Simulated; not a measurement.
Reaction: GeH2Br2 (SMILES [Br][GeH2][Br]) → GeHBr2 (SMILES [Br][GeH][Br], doublet) + H (doublet) (the Ge-H bond breaks)
Each species at its own B3LYP-D3(BJ)/def2-TZVP minimum.

Wanted: bond dissociation energy (electronic), in kJ/mol. UHF or UKS for unpaired electrons; spin-orbit terms are left out. Cores are frozen in correlated methods (noble-gas shells, and filled d and f shells in the p block). No relativity. CBS(X,Y): correlation extrapolated as X^-3, Hartree-Fock from the larger set. A bracket is a step between two methods taken in the basis named. Double hybrids freeze cores in their MP2 part. For partners of very few electrons the exact lower level stands in for a higher one. The large spin-orbit terms of free Br atoms play no part here, since both Br atoms stay bound.

CCSD(T)/CBS(cc-pVTZ,cc-pVQZ) + [CCSDT(Q) - CCSD(T)]/cc-pVDZ gives 358.1 kJ/mol.

**Question.** What does PBE/def2-TZVPD give here, and how do the other levels compare?

**Answer.** PBE gives 324.9 kJ/mol, 33.2 kJ/mol below it. Differences of the others: r2SCAN/def2-TZVPD -21.1; B3LYP/def2-TZVPD -20.1; PBE0/def2-TZVPD -21.4; B2PLYP/def2-TZVPD -15.8; CCSD(T)/CBS(cc-pVTZ,cc-pVQZ) 0.6 kJ/mol.
